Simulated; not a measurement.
The multiplicity was assumed; other spin states weren't computed. def2 core potentials replace the inner electrons of W.

Computed with PBE-D3(BJ)/def2-SVP. No frequencies were computed at this level.

Input:
```yaml
crystal:
  periodic: [false, false, false]
  atoms:
    - { symbol: W, position_ang: [-0.000249, -0.000154, 0.001297] }
    - { symbol: C, position_ang: [1.735731, 0.000033, 1.387986] }
    - { symbol: H, position_ang: [1.48647, -0.060878, 2.453012] }
    - { symbol: H, position_ang: [2.430775, -0.835305, 1.200235] }
    - { symbol: H, position_ang: [2.32766, 0.925144, 1.27574] }
    - { symbol: C, position_ang: [-0.851831, 1.481066, 1.421542] }
    - { symbol: H, position_ang: [-0.476643, 2.503308, 1.246996] }
    - { symbol: H, position_ang: [-1.950061, 1.534203, 1.321845] }
    - { symbol: H, position_ang: [-0.663459, 1.277776, 2.481389] }
    - { symbol: C, position_ang: [-0.839753, -1.500654, 1.408425] }
    - { symbol: H, position_ang: [-1.913465, -1.6883, 1.241374] }
    - { symbol: H, position_ang: [-0.333981, -2.474756, 1.289305] }
    - { symbol: H, position_ang: [-0.748465, -1.251057, 2.471198] }
    - { symbol: C, position_ang: [1.703448, -0.031124, -1.424382] }
    - { symbol: H, position_ang: [2.284568, -0.964079, -1.321642] }
    - { symbol: H, position_ang: [1.43251, 0.029807, -2.483939] }
    - { symbol: H, position_ang: [2.413693, 0.795204, -1.25414] }
    - { symbol: C, position_ang: [-0.840907, 1.513792, -1.390617] }
    - { symbol: H, position_ang: [-0.324156, 2.48277, -1.276749] }
    - { symbol: H, position_ang: [-0.768507, 1.266576, -2.455294] }
    - { symbol: H, position_ang: [-1.910336, 1.710716, -1.206137] }
    - { symbol: C, position_ang: [-0.907183, -1.462775, -1.403566] }
    - { symbol: H, position_ang: [-2.003288, -1.500945, -1.27796] }
    - { symbol: H, position_ang: [-0.741014, -1.26021, -2.467113] }
    - { symbol: H, position_ang: [-0.541656, -2.49016, -1.238805] }
basis:
  gaussian: { orbitals: def2-svp }
hamiltonian:
  xc: pbe
  dispersion: d3bj
relax:
  max_steps: 150
```

Output:

```
[...]
2299 factors; their error is unknown
mean field -8325.86237345 eV, -305.9697987521 hartree, gradient 2.2e-5 eV, S^2 0.000000; 0 other end points of the search recorded, 0 dependent functions left out
reference -8325.86243504 eV, -305.9698010154 hartree; 34, 34 occupied and 172, 172 virtual orbitals, 2299 factors
relax step   4: F+E_penalty+E_count = -8326.59076827 eV  Δ(F+E_penalty+E_count) = -1.310e-2 eV  max|allowed force component| = 9.881e-1 eV/Å  Δτ_max = 0.0674 Å  (40 SCF iters, accepted)
these checks for a lower state are left out or cut short: starts, cluster_reference, orbital_swaps, neighbouring_geometries, increment
2299 factors; their error is unknown
mean field -8325.97193820 eV, -305.9738251825 hartree, gradient 1.3e-5 eV, S^2 0.000000; 0 other end points of the search recorded, 0 dependent functions left out
reference -8325.97199749 eV, -305.9738273612 hartree; 34, 34 occupied and 172, 172 virtual orbitals, 2299 factors
relax step   5: F+E_penalty+E_count = -8326.69430716 eV  Δ(F+E_penalty+E_count) = -1.035e-1 eV  max|allowed force component| = 1.444e0 eV/Å  Δτ_max = 0.1112 Å  (44 SCF iters, accepted)
these checks for a lower state are left out or cut short: starts, cluster_reference, orbital_swaps, neighbouring_geometries, increment
2299 factors; their error is unknown
mean field -8325.68208622 eV, -305.9631733185 hartree, gradient 2.3e-5 eV, S^2 0.000000; 0 other end points of the search recorded, 0 dependent functions left out
reference -8325.68214373 eV, -305.9631754320 hartree; 34, 34 occupied and 172, 172 virtual orbitals, 2299 factors
relax step   6: F+E_penalty+E_count = -8326.40418514 eV  Δ(F+E_penalty+E_count) = +2.901e-1 eV  max|allowed force component| = 1.972e0 eV/Å  Δτ_max = 0.1940 Å  (37 SCF iters, rejected (line search))
these checks for a lower state are left out or cut short: starts, cluster_reference, orbital_swaps, neighbouring_geometries, increment
2299 factors; their error is unknown
mean field evaluation 64: about -8326.1340 eV, gradient 2.3e1 eV
mean field -8326.08115257 eV, -305.9778387364 hartree, gradient 8.1e-6 eV, S^2 0.000000; 0 other end points of the search recorded, 0 dependent functions left out
reference -8326.08121213 eV, -305.9778409251 hartree; 34, 34 occupied and 172, 172 virtual orbitals, 2299 factors
relax step   7: F+E_penalty+E_count = -8326.81065865 eV  Δ(F+E_penalty+E_count) = -1.164e-1 eV  max|allowed force component| = 1.074e0 eV/Å  Δτ_max = 0.0933 Å  (39 SCF iters, accepted)
these checks for a lower state are left out or cut short: starts, cluster_reference, orbital_swaps, neighbouring_geometries, increment
2299 factors; their error is unknown
mean field -8326.12250190 eV, -305.9793582964 hartree, gradient 1.0e-5 eV, S^2 0.000000; 0 other end points of the search recorded, 0 dependent functions left out
reference -8326.12256168 eV, -305.9793604930 hartree; 34, 34 occupied and 172, 172 virtual orbitals, 2299 factors
relax step   8: F+E_penalty+E_count = -8326.85988024 eV  Δ(F+E_penalty+E_count) = -4.922e-2 eV  max|allowed force component| = 1.579e-1 eV/Å  Δτ_max = 0.0557 Å  (38 SCF iters, accepted)
these checks for a lower state are left out or cut short: starts, cluster_reference, orbital_swaps, neighbouring_geometries, increment
2299 factors; their error is unknown
mean field -8326.13002937 eV, -305.9796349258 hartree, gradient 1.4e-5 eV, S^2 0.000000; 0 other end points of the search recorded, 0 dependent functions left out
reference -8326.13008929 eV, -305.9796371279 hartree; 34, 34 occupied and 172, 172 virtual orbitals, 2299 factors
relax step   9: F+E_penalty+E_count = -8326.86726211 eV  Δ(F+E_penalty+E_count) = -7.382e-3 eV  max|allowed force component| = 2.054e-1 eV/Å  Δτ_max = 0.0205 Å  (33 SCF iters, accepted)
these checks for a lower state are left out or cut short: starts, cluster_reference, orbital_swaps, neighbouring_geometries, increment
2299 factors; their error is unknown
mean field -8326.13219332 eV, -305.9797144493 hartree, gradient 2.6e-5 eV, S^2 0.000000; 0 other end points of the search recorded, 0 dependent functions left out
reference -8326.13225315 eV, -305.9797166482 hartree; 34, 34 occupied and 172, 172 virtual orbitals, 2299 factors
relax step  10: F+E_penalty+E_count = -8326.86960034 eV  Δ(F+E_penalty+E_count) = -2.338e-3 eV  max|allowed force component| = 4.295e-2 eV/Å  Δτ_max = 0.0231 Å  (33 SCF iters, accepted)
these checks for a lower state are left out or cut short: starts, cluster_reference, orbital_swaps, neighbouring_geometries, increment
2299 factors; their error is unknown
mean field evaluation 96: about -8326.1323 eV, gradient 3.2e-1 eV
mean field -8326.13250844 eV, -305.9797260299 hartree, gradient 1.4e-5 eV, S^2 0.000000; 0 other end points of the search recorded, 0 dependent functions left out
reference -8326.13256828 eV, -305.9797282291 hartree; 34, 34 occupied and 172, 172 virtual orbitals, 2299 factors
relax step  11: F+E_penalty+E_count = -8326.87001147 eV  Δ(F+E_penalty+E_count) = -4.111e-4 eV  max|allowed force component| = 1.247e-2 eV/Å  Δτ_max = 0.0172 Å  (33 SCF iters, accepted)
these checks for a lower state are left out or cut short: starts, cluster_reference, orbital_swaps, neighbouring_geometries, increment
2299 factors; their error is unknown
mean field -8326.13279640 eV, -305.9797366121 hartree, gradient 1.4e-5 eV, S^2 0.000000; 0 other end points of the search recorded, 0 dependent functions left out
reference -8326.13285628 eV, -305.9797388128 hartree; 34, 34 occupied and 172, 172 virtual orbitals, 2299 factors
relax step  12: F+E_penalty+E_count = -8326.87024540 eV  Δ(F+E_penalty+E_count) = -2.339e-4 eV  max|allowed force component| = 1.253e-2 eV/Å  Δτ_max = 0.0099 Å  (34 SCF iters, accepted)
these checks for a lower state are left out or cut short: starts, cluster_reference, orbital_swaps, neighbouring_geometries, increment
2299 factors; their error is unknown
mean field -8326.13326189 eV, -305.9797537185 hartree, gradient 1.4e-5 eV, S^2 0.000000; 0 other end points of the search recorded, 0 dependent functions left out
reference -8326.13332188 eV, -305.9797559233 hartree; 34, 34 occupied and 172, 172 virtual orbitals, 2299 factors
relax step  13: F+E_penalty+E_count = -8326.87063911 eV  Δ(F+E_penalty+E_count) = -3.937e-4 eV  max|allowed force component| = 3.489e-2 eV/Å  Δτ_max = 0.0273 Å  (32 SCF iters, accepted)
these checks for a lower state are left out or cut short: starts, cluster_reference, orbital_swaps, neighbouring_geometries, increment
2299 factors; their error is unknown
mean field -8326.13347618 eV, -305.9797615937 hartree, gradient 1.4e-5 eV, S^2 0.000000; 0 other end points of the search recorded, 0 dependent functions left out
reference -8326.13353632 eV, -305.9797638038 hartree; 34, 34 occupied and 172, 172 virtual orbitals, 2299 factors
relax step  14: F+E_penalty+E_count = -8326.87093109 eV  Δ(F+E_penalty+E_count) = -2.920e-4 eV  max|allowed force component| = 3.529e-2 eV/Å  Δτ_max = 0.0251 Å  (32 SCF iters, accepted)
these checks for a lower state are left out or cut short: starts, cluster_reference, orbital_swaps, neighbouring_geometries, increment
2299 factors; their error is unknown
mean field evaluation 128: about -8326.1337 eV, gradient 1.4e-5 eV
mean field -8326.13371363 eV, -305.9797703199 hartree, gradient 1.4e-5 eV, S^2 0.000000; 0 other end points of the search recorded, 0 dependent functions left out
reference -8326.13377389 eV, -305.9797725344 hartree; 34, 34 occupied and 172, 172 virtual orbitals, 2299 factors
relax step  15: F+E_penalty+E_count = -8326.87128397 eV  Δ(F+E_penalty+E_count) = -3.529e-4 eV  max|allowed force component| = 4.060e-2 eV/Å  Δτ_max = 0.0210 Å  (33 SCF iters, accepted)
these checks for a lower state are left out or cut short: starts, cluster_reference, orbital_swaps, neighbouring_geometries, increment
2299 factors; their error is unknown
mean field -8326.13378856 eV, -305.9797730735 hartree, gradient 1.4e-5 eV, S^2 0.000000; 0 other end points of the search recorded, 0 dependent functions left out
reference -8326.13384893 eV, -305.9797752920 hartree; 34, 34 occupied and 172, 172 virtual orbitals, 2299 factors
relax step  16: F+E_penalty+E_count = -8326.87158744 eV  Δ(F+E_penalty+E_count) = -3.035e-4 eV  max|allowed force component| = 3.771e-2 eV/Å  Δτ_max = 0.0229 Å  (33 SCF iters, accepted)
these checks for a lower state are left out or cut short: starts, cluster_reference, orbital_swaps, neighbouring_geometries, increment
2299 factors; their error is unknown
mean field -8326.13357608 eV, -305.9797652648 hartree, gradient 1.4e-5 eV, S^2 0.000000; 0 other end points of the search recorded, 0 dependent functions left out
reference -8326.13363655 eV, -305.9797674871 hartree; 34, 34 occupied and 172, 172 virtual orbitals, 2299 factors
relax step  17: F+E_penalty+E_count = -8326.87144846 eV  Δ(F+E_penalty+E_count) = +1.390e-4 eV  max|allowed force component| = 4.341e-2 eV/Å  Δτ_max = 0.0264 Å  (33 SCF iters, rejected (line search))
these checks for a lower state are left out or cut short: starts, cluster_reference, orbital_swaps, neighbouring_geometries, increment
2299 factors; their error is unknown
mean field -8326.13394571 eV, -305.9797788485 hartree, gradient 1.4e-5 eV, S^2 0.000000; 0 other end points of the search recorded, 0 dependent functions left out
reference -8326.13400610 eV, -305.9797810679 hartree; 34, 34 occupied and 172, 172 virtual orbitals, 2299 factors
relax step  18: F+E_penalty+E_count = -8326.87183188 eV  Δ(F+E_penalty+E_count) = -2.444e-4 eV  max|allowed force component| = 1.803e-2 eV/Å  Δτ_max = 0.0129 Å  (34 SCF iters, accepted)
these checks for a lower state are left out or cut short: starts, cluster_reference, orbital_swaps, neighbouring_geometries, increment
2299 factors; their error is unknown
mean field -8326.13378745 eV, -305.9797730325 hartree, gradient 1.4e-5 eV, S^2 0.000000; 0 other end points of the search recorded, 0 dependent functions left out
reference -8326.13384791 eV, -305.9797752545 hartree; 34, 34 occupied and 172, 172 virtual orbitals, 2299 factors
relax step  19: F+E_penalty+E_count = -8326.87174704 eV  Δ(F+E_penalty+E_count) = +8.484e-5 eV  max|allowed force component| = 4.334e-2 eV/Å  Δτ_max = 0.0122 Å  (34 SCF iters, rejected (line search))
these checks for a lower state are left out or cut short: starts, cluster_reference, orbital_swaps, neighbouring_geometries, increment
2299 factors; their error is unknown
mean field evaluation 160: about -8326.1340 eV, gradient 1.9e-4 eV
mean field -8326.13396743 eV, -305.9797796469 hartree, gradient 1.4e-5 eV, S^2 0.000000; 0 other end points of the search recorded, 0 dependent functions left out
reference -8326.13402785 eV, -305.9797818670 hartree; 34, 34 occupied and 172, 172 virtual orbitals, 2299 factors
relax step  20: F+E_penalty+E_count = -8326.87189102 eV  Δ(F+E_penalty+E_count) = -5.914e-5 eV  max|allowed force component| = 6.526e-3 eV/Å  Δτ_max = 0.0059 Å  (35 SCF iters, accepted)
2299 factors; their error is unknown
mean field -8326.13396743 eV, -305.9797796469 hartree, gradient 1.8e-5 eV, S^2 0.000000; 1 other end points of the search recorded, 0 dependent functions left out
reference -8326.13402785 eV, -305.9797818670 hartree; 34, 34 occupied and 172, 172 virtual orbitals, 2299 factors
Total energy: -8326.87195143 eV, -306.0069000586 hartree
Atom 0 at     0.002408    -0.001071     0.217003 Å, force    -0.002779    -0.000415     0.003264 eV/Å
Atom 1 at     1.845302     0.037880     1.295120 Å, force     0.002118    -0.000749    -0.000745 eV/Å
Atom 2 at     1.513718    -0.091068     2.352953 Å, force    -0.000408    -0.000219     0.000606 eV/Å
Atom 3 at     2.594184    -0.743983     1.065236 Å, force    -0.001181     0.001388     0.000427 eV/Å
Atom 4 at     2.331474     1.032912     1.211341 Å, force    -0.000874    -0.001070    -0.000164 eV/Å
Atom 5 at    -0.939945     1.558068     1.331099 Å, force     0.000045     0.001980    -0.000895 eV/Å
Atom 6 at    -0.639601     2.600998     1.114228 Å, force    -0.000447    -0.001227     0.000397 eV/Å
Atom 7 at    -2.045663     1.483110     1.258919 Å, force     0.001021    -0.000427    -0.000417 eV/Å
Atom 8 at    -0.650300     1.318579     2.381951 Å, force     0.000419    -0.000205     0.001040 eV/Å
Atom 9 at    -0.864263    -1.614179     1.315645 Å, force    -0.000742    -0.000807    -0.000992 eV/Å
Atom 10 at    -1.920243    -1.871721     1.107017 Å, force     0.001346     0.000451     0.000271 eV/Å
Atom 11 at    -0.247818    -2.533164     1.221445 Å, force    -0.000155     0.000610    -0.000155 eV/Å
Atom 12 at    -0.789156    -1.260516     2.371492 Å, force     0.000107     0.000433     0.001279 eV/Å
Atom 13 at     1.537905    -0.072539    -1.359056 Å, force     0.004761     0.003609    -0.000381 eV/Å
Atom 14 at     2.029598    -1.061491    -1.218993 Å, force    -0.001437     0.000830     0.000115 eV/Å
Atom 15 at     1.190660     0.002516    -2.405140 Å, force    -0.000467    -0.000360    -0.000339 eV/Å
Atom 16 at     2.298907     0.715236    -1.174156 Å, force    -0.003176    -0.003240    -0.001093 eV/Å
Atom 17 at    -0.721712     1.389421    -1.328746 Å, force    -0.004589     0.002994     0.000098 eV/Å
Atom 18 at    -0.108991     2.307149    -1.181201 Å, force    -0.000214    -0.001587    -0.000159 eV/Å
Atom 19 at    -0.625528     1.067839    -2.381306 Å, force     0.000410    -0.000001    -0.000270 eV/Å
Atom 20 at    -1.782060     1.652129    -1.127326 Å, force     0.004697    -0.001523    -0.000573 eV/Å
Atom 21 at    -0.858129    -1.298379    -1.339749 Å, force    -0.000197    -0.006526    -0.000694 eV/Å
Atom 22 at    -1.957466    -1.229648    -1.177757 Å, force     0.002918     0.000814    -0.000260 eV/Å
Atom 23 at    -0.640730    -1.037087    -2.390970 Å, force     0.000123     0.000117     0.000429 eV/Å
Atom 24 at    -0.552651    -2.350994    -1.159049 Å, force    -0.001300     0.005130    -0.000791 eV/Å
Dipole moment:     0.003569    -0.001568     0.340037 e Å
```

Cost: around 5 core-minutes (rough).
